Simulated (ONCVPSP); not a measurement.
**BLYP ONCV dataset for Mn, scalar-relativistic all-electron reference.**

Mn (Z = 25), optimised norm-conserving Vanderbilt (ONCV), made with ONCVPSP 4.0.1 (BLYP, scalar-relativistic). Core [Ar], reference 3d5.5 4s1.5. Waves: 4s: rc 2.55 bohr, ncon 5, nbas 8, qcut 2.2 1/bohr, 2 projectors, debl 1.4 Ha; p scattering state at 0.06 Ha: rc 1.60 bohr, ncon 4, nbas 8, qcut 5.9 1/bohr, local; 3d: rc 1.60 bohr, ncon 4, nbas 8, qcut 9.4 1/bohr, 3 projectors, debl 1.1 Ha. Local part: the p channel. Core correction: Teter function, fcfact 3, rcfact 1.3.

**Question.** Is a potential produced?

**Answer.** No. ONCVPSP 4.0.1 stopped with "optimize: ERROR ps0norm > uunorm, code will stop": the continuity conditions at rc already need more norm inside rc than the all-electron wave has, so norm conservation cannot be met. It happened in the p channel.

The ONCVPSP run behind this lasted 1 s of wall time on one thread (processor not recorded).
